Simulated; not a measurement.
The numbers below are computed, except where a source is named.
Species: Pt6+. Configuration: [Kr] 4d10 4f14 5s1 5p6 5d5 (not the ground configuration). Level of theory: scalar-relativistic Kohn-Sham, PBE, spin-polarised, spherical densities, finite nucleus; open shells are filled with parallel spins first (spin-orbit coupling, left out, can overturn this in heavy ions); Fermi nuclear charge, rms radius 5.427 fm (a radial shooting solver on a logarithmic mesh with Libxc functionals).

Normalised radial functions P(r) = r R(r), r in bohr:

| r | 4f up | 4f down | 5d down |
|---|---|---|---|
| 0.001487 | 0.0000 | 0.0000 | 0.0000 |
| 0.001967 | 0.0000 | 0.0000 | 0.0001 |
| 0.002603 | 0.0000 | 0.0000 | 0.0001 |
| 0.003444 | 0.0000 | 0.0000 | 0.0002 |
| 0.004557 | 0.0000 | 0.0000 | 0.0005 |
| 0.006029 | 0.0000 | 0.0000 | 0.0011 |
| 0.007978 | 0.0001 | 0.0001 | 0.0023 |
| 0.01056 | 0.0002 | 0.0002 | 0.0048 |
| 0.01397 | 0.0004 | 0.0004 | 0.0098 |
| 0.01848 | 0.0012 | 0.0012 | 0.0196 |
| 0.02445 | 0.0031 | 0.0031 | 0.0379 |
| 0.03235 | 0.0081 | 0.0081 | 0.0701 |
| 0.0428 | 0.0203 | 0.0204 | 0.1219 |
| 0.05664 | 0.0485 | 0.0487 | 0.1950 |
| 0.07494 | 0.1088 | 0.1094 | 0.2776 |
| 0.09915 | 0.2260 | 0.2273 | 0.3334 |
| 0.1312 | 0.4272 | 0.4295 | 0.2999 |
| 0.1736 | 0.7204 | 0.7242 | 0.1212 |
| 0.2297 | 1.0616 | 1.0671 | -0.1806 |
| 0.3039 | 1.3413 | 1.3476 | -0.4492 |
| 0.4021 | 1.4269 | 1.4330 | -0.4614 |
| 0.532 | 1.2634 | 1.2674 | -0.1183 |
| 0.7039 | 0.9247 | 0.9224 | 0.4280 |
| 0.9314 | 0.5506 | 0.5406 | 0.8714 |
| 1.232 | 0.2558 | 0.2451 | 0.9785 |
| 1.63 | 0.0866 | 0.0810 | 0.7574 |
| 2.157 | 0.0193 | 0.0179 | 0.4099 |
| 2.854 | 0.0025 | 0.0023 | 0.1429 |
| 3.777 | 0.0002 | 0.0001 | 0.0284 |

4f up: eigenvalue -161.51 eV, 0 radial nodes, <r> = 0.513 bohr, 90 % of the charge inside 0.827 bohr. 4f down: eigenvalue -160.29 eV, 0 radial nodes, <r> = 0.509 bohr, 90 % of the charge inside 0.818 bohr. 5d down (empty): eigenvalue -81.688 eV, 2 radial nodes at r = 0.196, 0.568 bohr, <r> = 1.33 bohr, 90 % of the charge inside 1.96 bohr.

Time and hardware: the run behind this took 0.35 s on one thread (processor not recorded).
